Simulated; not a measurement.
Reactions of `C=[C](C)[GeH2][F]`.

Calculated with an electronic-structure code (gas phase, PBE0-D4/def2-TZVP geometries, no zero-point term in ΔE). CCSD(T)/CBS is the MP2 limit (def2-TZVPP, def2-QZVPP) plus CCSD(T) − MP2 in def2-TZVPP, frozen cores. This one scheme is used for every species. DFT in def2-TZVPP. def2 core potentials past Kr. For Ge, Te outer-core shells are correlated without core-valence functions, which leaves a few kJ/mol of doubt a bond. Scalar relativity is left out up to krypton. One conformer a species, not always the lowest.

```tsv
reaction	CCSD(T)/CBS(def2) (kJ/mol)
`C=[C](C)[GeH2][F]` + `BO[SiH2]S[SiH3]` → `BO[SiH2][GeH2][F]` + `C=C(C)S[SiH3]`	?
`C=[C](C)[GeH2][F]` + `C#CC#C` → `C#[C][GeH2][F]` + `C#CC(=C)C`	-19
`C=[C](C)[GeH2][F]` + `[CH3][Zn][TeH]` → `[CH3][Zn][Te][GeH2][F]` + propene	-95
`C=[C](C)[GeH2][F]` + `[OH][GeH3]` → `[OH][GeH2][GeH2][F]` + propene	-25
`C=[C](C)[GeH2][F]` + silanol → `[F][GeH2][O][SiH3]` + propene	-61
`C=[C](C)[GeH2][F]` + H–F → `C=C(C)F` + `[F][GeH3]`	?
```

**Question.** Fill in the missing values. (Estimate.)

**Answer.** The calculation gave: `C=[C](C)[GeH2][F]` + `BO[SiH2]S[SiH3]` → `BO[SiH2][GeH2][F]` + `C=C(C)S[SiH3]`: +102.7 kJ/mol; `C=[C](C)[GeH2][F]` + H–F → `C=C(C)F` + `[F][GeH3]`: +60.6 kJ/mol.

Largest T1 diagnostic: 0.014, for `C#CC#C`.

Wall times of runs on species here: CCSD(T)/def2-TZVPP single point (15 runs), 0.25 s to 6.1 min each. They ran on 2 to 4 threads of various Arm Neoverse and Intel Xeon processors (where recorded). Some shared hosts; development build.
